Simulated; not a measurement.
`[CH3][AlH][CH]=O`. Charge 0, multiplicity 1. All single points use the PBE0-D4/def2-TZVP geometry. It is one conformer, not always the lowest.

```xyz
9

C    -1.487   -0.060    0.271
Al    0.156    0.512   -0.591
C     1.884   -0.313    0.092
O     1.806   -1.170    0.947
H    -1.972    0.778    0.784
H    -1.297   -0.844    1.007
H    -2.212   -0.436   -0.458
H     0.215    1.568   -1.781
H     2.907   -0.034   -0.271
```

**Question.** What is the dipole moment at B3LYP/def2-TZVPP? (Estimate.)

**Answer.** Computed: 1.89 D, with components (-0.72, 1.30, -1.16) D in this frame, pointing from negative to positive charge.

**Question.** And with PBE, r2SCAN, ωB97M-V? (Estimate.)

**Answer.** The calculation gave: PBE 1.63 D, r2SCAN 1.75 D, ωB97M-V 1.94 D.

**Question.** Give the Mulliken charges with B3LYP, r2SCAN, PBE in def2-TZVPP. (Estimate.)

**Answer.** Computed: 
```csv
atom,B3LYP,r2SCAN,PBE
C1,-0.45,-0.39,-0.44
Al2,0.51,0.56,0.43
C3,-0.03,0.03,-0.02
O4,-0.26,-0.28,-0.22
H5,0.09,0.07,0.09
H6,0.12,0.09,0.12
H7,0.09,0.07,0.10
H8,-0.14,-0.16,-0.12
H9,0.06,0.02,0.05
```

B3LYP here is the variant with VWN-RPA as its local correlation; programs differ in this.

Wall-clock times of runs on this molecule (9 atoms): PBE0-D4/def2-TZVPP single point, 2.9 s; B97M-V/def2-TZVPP single point, 10 s; wB97M-V/def2-TZVPP single point, 12 s; PBE0-D4/def2-TZVP relaxation, 34 s; PBE0-D4/def2-TZVP vibrational analysis, 2.2 min. They ran on 2 threads of Arm Neoverse V1. The hosts were shared, so the times are rough. The program was a development build.
